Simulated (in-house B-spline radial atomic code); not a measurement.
Whole-atom quantities along the 74-electron series, configuration [Xe] 4f14 5d6. Computed with a B-spline radial code for spherical atoms: non-relativistic Hartree-Fock, average of the configuration, point nuclei.

This level leaves out relativity, spin-orbit splitting included, which matters for heavy ions.

```tsv
ion	Z	E/Z² (Eh)	Σ<r²> (bohr²)	n(0)/Z³ (bohr⁻³)	Lamb diamagnetic shielding (ppm)	repulsion over attraction
Bk23+	97	-3.0727	11.755	0.72301	12275.3	0.13801
Cf24+	98	-3.0828	11.311	0.72327	12427.9	0.137
Es25+	99	-3.0927	10.893	0.72353	12580.5	0.13599
Fm26+	100	-3.1025	10.5	0.72379	12733	0.135
Md27+	101	-3.1121	10.129	0.72404	12885.5	0.13401
No28+	102	-3.1215	9.7788	0.72428	13037.9	0.13304
Lr29+	103	-3.1309	9.4476	0.72453	13190.4	0.13207
Rf30+	104	-3.14	9.1339	0.72476	13342.8	0.13112
```

Q: With what power of Z does the column «Σ<r²> (bohr²)» change over this range?

A: A fit of the logarithm of its size against log Z from Z = 97 to 104 has slope -3.62. Unscreened non-relativistic hydrogenic orbitals would give -2.

Cost: 8 timed runs behind this needed 0.07 to 0.12 s of wall time each (median 0.11 s), on one thread (processor not recorded).
